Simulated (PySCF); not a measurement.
## Radial density of At (astatine, neutral)

UHF, [Xe] 4f14 5d10 6s2 6p5, 2P determinant. All numbers are calculated (PySCF 2.14, the spin-free X2C one-electron Hamiltonian (Gaussian nucleus), in aug-cc-pwCVTZ-DK3 with one added diffuse shell each of s, d, f type (12s10p9d6f1g, 138 functions)).

```json
{"r (bohr)": "0.0145", "4πr²ρ (e/bohr)": "111.5", "4πr²(ρα − ρβ)": "0.0048"}
{"r (bohr)": "0.0244", "4πr²ρ (e/bohr)": "112.1", "4πr²(ρα − ρβ)": "0.0112"}
{"r (bohr)": "0.0411", "4πr²ρ (e/bohr)": "159.5", "4πr²(ρα − ρβ)": "0.0089"}
{"r (bohr)": "0.0691", "4πr²ρ (e/bohr)": "135.9", "4πr²(ρα − ρβ)": "-0.0045"}
{"r (bohr)": "0.116", "4πr²ρ (e/bohr)": "148.9", "4πr²(ρα − ρβ)": "0.0180"}
{"r (bohr)": "0.196", "4πr²ρ (e/bohr)": "103.5", "4πr²(ρα − ρβ)": "-0.0009"}
{"r (bohr)": "0.329", "4πr²ρ (e/bohr)": "106.0", "4πr²(ρα − ρβ)": "0.0305"}
{"r (bohr)": "0.553", "4πr²ρ (e/bohr)": "44.39", "4πr²(ρα − ρβ)": "0.0440"}
{"r (bohr)": "0.931", "4πr²ρ (e/bohr)": "24.92", "4πr²(ρα − ρβ)": "-0.0056"}
{"r (bohr)": "1.57", "4πr²ρ (e/bohr)": "7.516", "4πr²(ρα − ρβ)": "0.2942"}
{"r (bohr)": "2.63", "4πr²ρ (e/bohr)": "2.848", "4πr²(ρα − ρβ)": "0.4520"}
{"r (bohr)": "4.43", "4πr²ρ (e/bohr)": "0.3638", "4πr²(ρα − ρβ)": "0.0544"}
{"r (bohr)": "7.45", "4πr²ρ (e/bohr)": "0.005709", "4πr²(ρα − ρβ)": "0.0003"}
```

Densities and radii are taken from the X2C orbitals without a picture-change correction, which distorts them close to the nucleus.

Spin-orbit coupling, absent here, splits the open shell strongly.

(1) Where is the radial spin density 4πr²(ρα − ρβ) most negative, and why is it negative at all?

## Answers

(1) Around r = 0.931 bohr, down to -0.0056 e/bohr: exchange with the open shell polarises the paired shells in an unrestricted calculation.

Time and hardware: the PySCF run behind this took 8.2 s on one thread of Intel Xeon 6975P-C. The host was shared with other jobs, which can slow a run. Work shared with other runs, such as the integrals, isn't counted.
